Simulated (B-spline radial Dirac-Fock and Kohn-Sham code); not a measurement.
## Kohn-Sham estimates against Dirac-Fock for the levels of Pu⁵³⁺

System: plutonium as Pu⁵³⁺, 1s2 2s2 2p6 3s2 3p6 3d10 4s2 4p6 4d5.

The density-functional columns are spherical, spin-unpolarised Dirac-Kohn-Sham results without Breit or QED terms: −ε is minus the orbital energy of the initial state and ΔSCF the difference of two total energies. The reference in the last column comes from Dirac-Fock (average of configuration) total-energy differences with a finite nucleus, the Breit interaction including its frequency dependence, and self-energy and vacuum-polarisation corrections. All numbers are from a radial finite-basis atomic code, in eV; a selection of levels is shown. The Kohn-Sham columns are given as differences from the reference. For the 1s level of heavy atoms much of the gap between ΔSCF and the reference is the Breit and QED part, -796.7 eV here; for other levels the error of the functional can be larger.

```
level  LDA −ε − DF  LDA ΔSCF − DF  Dirac-Fock
   1s        -39.3         +794.9    124611.8
   2s       -216.3          -27.3     25936.2
2p1/2       -139.3          +99.0     25092.6
2p3/2       -185.0           +5.1     20878.7
   3s       -138.9          -62.3      8673.3
3p1/2       -112.0          -30.3      8299.3
3p3/2       -111.3          -38.8      7287.1
3d3/2        -82.2           +1.6      6712.9
3d5/2        -85.4           -4.6      6511.5
   4s        -61.2          -21.1      3967.6
4p1/2        -41.9           -1.1      3792.4
4p3/2        -44.3           -7.0      3464.9
   4d        -33.8           +4.7      3173.9
```

Values without a named source are computed, but for edge energies of neutral atoms, which are taken from tables.
